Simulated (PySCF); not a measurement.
C₃H₁₀SSi.
Geometry (PBE0-D3(BJ)/def2-SVP, Å), atoms numbered from 1 in this order:
```
atom  x, y, z in Å
C1    -2.7214   -0.1259   -0.0263
S2    -1.7773   -1.1770    1.0944
C3    -0.1287   -1.0743    0.3390
C4     0.5546    0.2811    0.4555
Si5    2.2975    0.3101   -0.2737
H6    -2.3823    0.9207   -0.0014
H7    -3.7654   -0.1562    0.3159
H8    -2.6818   -0.5027   -1.0600
H9     0.4526   -1.8509    0.8623
H10   -0.2043   -1.3977   -0.7131
H11   -0.0343    1.0596   -0.0595
H12    0.6055    0.5847    1.5146
H13    2.2538   -0.0198   -1.7329
H14    2.9120    1.6627   -0.1073
H15    3.1648   -0.7011    0.4077
```

The calculation used PySCF 2.14.0, PBE0-D3(BJ)/def2-SVP geometry optimisation, gas phase.

Masses are those of the commonest isotopes; rigid-rotor values at the optimised geometry. The values belong to one conformer with, in the numbering `[CH3:1][S:2][CH2:3][CH2:4][SiH3:5]`, C1–S2–C3–C4 69°, S2–C3–C4–Si5 177°.

Q: What are A, B and C (cm⁻¹)?

A: Ia = 60.88, Ib = 441.88, Ic = 471.95 u·Å²; 505379 MHz·u·Å²/I gives 8302, 1144 and 1071 MHz, that is A = 0.27691, B = 0.03815, C = 0.03572 cm⁻¹.

Q: What kind of rotor is it?

A: A near-prolate asymmetric top. Ray's parameter κ = (2B − A − C)/(A − C) = -0.980; −1 is the prolate and +1 the oblate limit.

Q: What does the inertial defect say?

A: Not planar: Δ = Ic − Ia − Ib = -30.80 u·Å². For a rigid frame Δ = −2 Σ m c², so Σ m c² = 15.40 u·Å² lies off the ab plane: 9.56 from hydrogen and 5.84 from heavier atoms. The atom farthest from that plane is 1.53 Å away.

Q: Give the other two planar moments, Paa and Pbb, and the rms extents of the mass along the axes.

A: Paa = Σ m a² = (Ib + Ic − Ia)/2 = 426.48 and Pbb = Σ m b² = (Ia + Ic − Ib)/2 = 45.48 u·Å². With the mass M = 106.03 u, the rms extents √(P/M) along a, b and c are 2.01, 0.65, 0.38 Å.

Q: List the rotational levels J(Ka,Kc) to J = 4 (K).

A: Above 0(0,0), as E/k:
J = 1: 1(0,1) 0.106, 1(1,1) 0.450, 1(1,0) 0.453
J = 2: 2(0,2) 0.319, 2(1,2) 0.659, 2(1,1) 0.669, 2(2,1) 1.700, 2(2,0) 1.700
J = 3: 3(0,3) 0.638, 3(1,3) 0.972, 3(1,2) 0.993, 3(2,2) 2.019, 3(2,1) 2.019, 3(3,1) 3.745, 3(3,0) 3.745
J = 4: 4(0,4) 1.062, 4(1,4) 1.391, 4(1,3) 1.425, 4(2,3) 2.444, 4(2,2) 2.444, 4(3,2) 4.170, 4(3,1) 4.170, 4(4,1) 6.587, 4(4,0) 6.587
The levels of one J sum to (2J + 1)J(J + 1)(A + B + C)/3.

Q: Predict some low-J microwave lines.

A: The dipole components are |μa| = 0.20 D, |μb| = 1.24 D, |μc| = 0.26 D. Intensities carry the squares of the components, which stand as 0.02 : 1.00 : 0.04 (a : b : c). Some lines, for components of 0.1 D or more:

```tsv
type	branch	J(Ka,Kc)	MHz	lower level (cm⁻¹)
a	R	2(1,2) ← 1(1,1)	4356	0.313
a	R	2(0,2) ← 1(0,1)	4429	0.074
b	Q	1(1,0) ← 1(0,1)	7231	0.074
b	Q	2(1,1) ← 2(0,2)	7304	0.222
b	R	1(1,1) ← 0(0,0)	9372	0.000
c	R	1(1,0) ← 0(0,0)	9445	0.000
c	R	2(1,1) ← 1(0,1)	11733	0.074
c	Q	2(2,1) ← 2(1,1)	21474	0.465
b	Q	2(2,0) ← 2(1,1)	21474	0.465
b	Q	2(2,1) ← 2(1,2)	21692	0.458
b	R	2(2,1) ← 1(1,0)	25976	0.315
c	R	2(2,0) ← 1(1,0)	25976	0.315
```

Q: Estimate the classical rotational partition function at 10 K, 200 K and 500 K.

A: Point group C1, symmetry number σ = 1; q = (√π/σ)·√((kT/h)³/(ABC)), k/h = 20836.6 MHz/K: 1670 at 10 K, 150000 at 200 K, 591000 at 500 K.

No frequency check. Zero-point vibration and centrifugal distortion are left out. A rigid rotor knows nothing of internal rotation, which can split or shift real lines.

Time: 26 s of wall time; peak memory 0.54 GiB. Hardware: one thread, Arm Neoverse V1 (aarch64) (shared host). That covers the optimisation of the geometry.
